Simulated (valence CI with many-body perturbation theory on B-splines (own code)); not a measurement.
Values are calculated unless marked as measured or tabulated.
# Sensitivity of CI+MBPT for As27+

Level of theory: relativistic CI+MBPT: four valence electrons over a frozen Dirac-Fock core [He], a basis of 6 s, 6 p, 5 d, 3 f, 1 g functions for each j, with the one-electron correlation potential Σ1 (screened to all orders), the two-electron term Σ2, the three-electron term Σ3, Breit, model QED; selected single and double excitations, second order for the rest, scaled by the run's own slope (own B-spline code, finite nucleus).

The last digits are not significant, and no measured levels were compared; by estimate large intervals hold to a few tenths of a per cent, small ones and those within an open d or f shell to about a per cent.

The reference run has the lowest level (2s^2 2p1/2^2) J=0 and an ionisation energy of 2942.37 eV. Its largest variational space holds 11528 state functions.

Levels are named by their leading jj configuration (3d3/2^4 stands for four electrons in 3d with j = 3/2), which in mixed levels can hold well under half, so a name can repeat and another be missing. Letters in brackets count levels of one name in rising energy.

Changed runs:
A. correlating orbitals by l 3 3 3 2 1 → 3 6 5 3 2; cutoff of virtual states (hartree) 2178 → 1590
B. box radius (bohr) 2.0846 → 2.43
C. hole-hole ladder in Σ2 on → off
D. highest l in the core sums 6 → 2 (bad on purpose)

Excitation energies of the reference run in cm⁻¹, and shifts in cm⁻¹:

```
                     Level  Reference        A         B        C      D
    (2s^2 2p1/2 2p3/2) J=1     256932      +25      -0.4      -25    +30
    (2s^2 2p1/2 2p3/2) J=2     328754      -25      -0.4      -25    +31
        (2s^2 2p3/2^2) J=2     641405      -25      -0.8      -29    +54
        (2s^2 2p3/2^2) J=0     814237      -73      -0.8      +73    +43
    (2s 2p1/2^2 2p3/2) J=2     915782      +77      -1.4     -112   -390
    (2s 2p1/2^2 2p3/2) J=1    1256780      -70      -1.3      -94   -396
(2s 2p1/2 2p3/2^2) J=2 [a]    1308480      -40      -1.5     -107   -383
    (2s 2p1/2 2p3/2^2) J=3    1402680      -70      -1.6     -128   -375
    (2s 2p1/2 2p3/2^2) J=0    1554890      -75      -1.7      -23   -372
(2s 2p1/2 2p3/2^2) J=1 [a]    1587080      -72      -1.7      -63   -370
(2s 2p1/2 2p3/2^2) J=2 [b]    1639030      -90      -1.7      -88   -367
(2s 2p1/2 2p3/2^2) J=1 [b]    1749700      -98      -1.6      -85   -377
    Ionisation energy (eV)    2942.37  -0.0014  -0.00025  -0.0042  +0.06
```

Time and hardware: 5 timed runs behind this took 9.5 to 12 s of wall time each (median 10 s), on one thread of AMD EPYC 9R14 (Zen 4). The hosts were shared, so the times are rough.
